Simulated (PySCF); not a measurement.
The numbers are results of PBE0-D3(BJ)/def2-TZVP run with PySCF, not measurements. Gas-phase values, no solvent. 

Reference species (SMILES): `[SiH3][C][SiH3]` (neutral, multiplicity 3).

```
Property                          Value
-----------------------------  --------
highest occupied spin orbital  -7.29 eV
dipole moment                    0.00 D
```

After one change: the highest occupied spin orbital increases by 0.17 eV; the dipole moment goes up by 0.10 D.

Q: Name the change that produced these shifts. The new species is one of these.
A) `[C-]#[N+][C][SiH3]`
B) `[AlH2][C][SiH3]`
C) `[SiH3][C]S`
D) `N#C[C][SiH3]`

A: B, `[AlH2][C][SiH3]`
